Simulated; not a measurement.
`[CH3][Zr]([Cl])([Cl])[Cl]` + NH₃ → `[NH2][Zr]([Cl])([Cl])[Cl]` + CH₄  (ligand exchange at a Zr–C bond)

Calculated with an electronic-structure code (gas phase, PBE0-D4/def2-TZVP geometries, no zero-point term in ΔE). CCSD(T)/CBS is the MP2 limit (def2-TZVPP, def2-QZVPP) plus CCSD(T) − MP2 in def2-TZVPP, frozen cores. This one scheme is used for every species. DFT in def2-TZVPP. B3LYP here is the variant with VWN-RPA as its local correlation; programs differ in this. HSE06 is defined as in plane-wave codes. def2 core potentials past Kr. For Zr outer-core shells are correlated without core-valence functions, which leaves a few kJ/mol of doubt a bond. Each species was taken in one conformer, which may not be the lowest.

`[CH3][Zr]([Cl])([Cl])[Cl]`:

Z-matrix (Å, degrees):
```
C
Zr 1 2.176
H 1 1.096 2 110.4
H 1 1.096 2 110.4 3 -120.0
H 1 1.096 2 110.4 3 120.0
Cl 2 2.329 1 105.4 3 179.9
Cl 2 2.329 1 105.4 3 -60.1
Cl 2 2.329 1 105.4 3 59.9
```

NH₃:

```xyz
4

N    -0.127    0.206    0.144
H    -0.405    0.202   -0.830
H     0.881    0.300    0.166
H    -0.349   -0.708    0.519
```

`[NH2][Zr]([Cl])([Cl])[Cl]`:

Cartesian coordinates in Å:
```
N 0.443 1.088 0.496
Zr -0.224 -0.623 -0.273
Cl 1.158 -1.150 -2.081
Cl -0.219 -2.201 1.449
Cl -2.419 -0.302 -1.030
H 0.335 1.377 1.460
H 0.927 1.811 -0.021
```

CH₄:

Cartesian coordinates in Å:
```
C 0.000 0.000 0.000
H -0.500 0.707 -0.661
H 0.567 0.546 0.754
H 0.677 -0.625 -0.582
H -0.744 -0.628 0.489
```

| level | ΔE (kJ/mol) | difference from CCSD(T)/CBS |
| --- | --- | --- |
| B3LYP-D4 | -118.6 | -6.5 |
| CAM-B3LYP-D4 | -120.7 | -8.6 |
| ωB97X-V | -117.0 | -4.9 |
| ωB97M-V | -114.9 | -2.8 |
| PBE-QIDH | -115.5 | -3.4 |
| PBE | -114.2 | -2.1 |
| revPBE | -113.6 | -1.5 |
| BLYP | -119.4 | -7.3 |
| r2SCAN | -116.5 | -4.4 |
| r2SCAN0 | -115.3 | -3.2 |
| HSE06 | -113.4 | -1.3 |
| LC-ωPBE | -117.6 | -5.5 |
| MP2/def2-SVP | -133.5 | -21.4 |
| CCSD(T)/def2-SVP | -130.8 | -18.7 |
| SCS-MP2/def2-TZVPP | -117.6 | -5.5 |
| SCS-MP2/def2-QZVPP | -116.2 | -4.1 |
| CCSD(T)/CBS | -112.1 | 0 |

Question: What do rigid-rotor, harmonic-oscillator terms from PBE0-D4/def2-TZVP frequencies (298.15 K, 1 bar) make of the CCSD(T)/CBS value? (Best estimate.)

Answer: The calculation gave: ΔZPE = +0.7 kJ/mol, ΔH = -111.6 kJ/mol, ΔS = 10 J/(mol·K), ΔG = -114.4 kJ/mol. Modes under 50 cm⁻¹ make the entropy rough.

Largest T1 diagnostic among the species: 0.015.

In def2-TZVPP, CCSD(T) changes the Hartree–Fock value by +5.8 kJ/mol (the triples alone add −0.7 kJ/mol) and MP2 changes it by +3.4 kJ/mol. Leaving LDA and LC-ωPBE aside and taking each functional with its dispersion term where it has one, the values, not all of them listed here, spread over 7.6 kJ/mol, from CAM-B3LYP-D4 to HSE06-D4. At CCSD(T), def2-SVP lies −18.7 kJ/mol from the extrapolated value and def2-TZVPP −2.6 kJ/mol.

CCSD(T)/CBS has its own doubt, a few kJ/mol and more with outer-core shells, so smaller differences from it don't rank the levels.

Wall-clock times of runs on species here (4 to 8 atoms): PBE0-D4/def2-TZVPP single point (4 runs), 0.25 to 17 s each on 2 to 4 threads; LC-wPBE/def2-TZVPP single point (3 runs), 0.75 to 14 s each on 2 to 4 threads; B97M-V/def2-TZVPP single point (4 runs), 1 to 27 s each on 2 to 4 threads; CCSD(T)/def2-QZVPP single point (2 runs), 4.8 to 10 s each on 2 threads; MP2/def2-QZVPP single point (2 runs), 18 to 53 s each on 4 threads; CCSD(T)/def2-TZVPP single point (4 runs), 0.55 s to 5.3 min each on 2 to 4 threads. They ran on various AMD EPYC, Arm Neoverse and Intel Xeon processors (where recorded). Some hosts were shared with other jobs. The program was a development build.
